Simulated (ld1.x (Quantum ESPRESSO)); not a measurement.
## thulium: PAW pseudisation with PBE, non-relativistic reference atom.

- Element: thulium (Tm)
- Generator: ld1.x (Quantum ESPRESSO) 7.5
- Type: PAW
- Functional: PBE
- Relativity: non-relativistic
- Frozen core: [Xe]
- Valence charge: 15
- Reference configuration: 4f13 5d0 6s1.5 6p0.5
- Partial waves: 6s (bound): rcut 2.65, rcutus 3.35 bohr; 6s channel at 4.3 Ry: rcut 2.65, rcutus 3.35 bohr; 6p (bound): rcut 3.90, rcutus 4.70 bohr; 6p channel at 0.7 Ry: rcut 3.90, rcutus 4.70 bohr; 5d (bound, empty): rcut 1.45, rcutus 2.00 bohr; 5d channel at 5.25 Ry: rcut 1.45, rcutus 2.00 bohr; 4f (bound): rcut 1.10, rcutus 1.20 bohr; 4f channel at 2.45 Ry: rcut 1.10, rcutus 1.20 bohr
- Local potential: all-electron potential smoothed inside 3.30 bohr (lloc = -1)
- Core correction: Bessel-smoothed model core inside 0.95 bohr
- Augmentation charge: PSQ, inside the norm-conserving radii

Q: Does this generation succeed?

A: No. ld1.x (Quantum ESPRESSO) 7.5 stopped with "run_pseudo: Errors in PS-KS equation": the pseudo-atom solver did not find the valence states with the expected number of nodes, which is the usual sign of a ghost state. Before that it printed "Warning: n=1, l=0 expected 0 nodes, found 1".

Timing: the run behind this lasted 0.49 s of wall time on one thread (processor not recorded).
